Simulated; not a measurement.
All-electron atom: Db77+ in [Ar] 3d10. All-electron calculation, scalar-relativistic Kohn-Sham, BLYP, spin-polarised, spherical densities, point nucleus. Program: a radial shooting solver on a logarithmic mesh with Libxc functionals.

Unscreened Slater integrals over Kohn-Sham orbitals (hartree). They are taken over the spin-up orbitals.

integral    value
F0(3d,3d)  7.9827
F2(3d,3d)  4.1055
F4(3d,3d)  2.6509
F0(3d,3p)  7.5006
F2(3d,3p)  3.6049
G1(3d,3p)  3.9200
G3(3d,3p)  2.6042
F0(3d,3s)  7.7384
G2(3d,3s)  3.3670
F0(3p,3p)  7.2362
F2(3p,3p)  3.5896
F0(3p,3s)  7.4186
G1(3p,3s)  4.8192
F0(3s,3s)  7.6345

Timing: the run behind this took 0.15 s of wall time on one thread of Arm Neoverse V2. The host was shared with other jobs, which can slow a run.
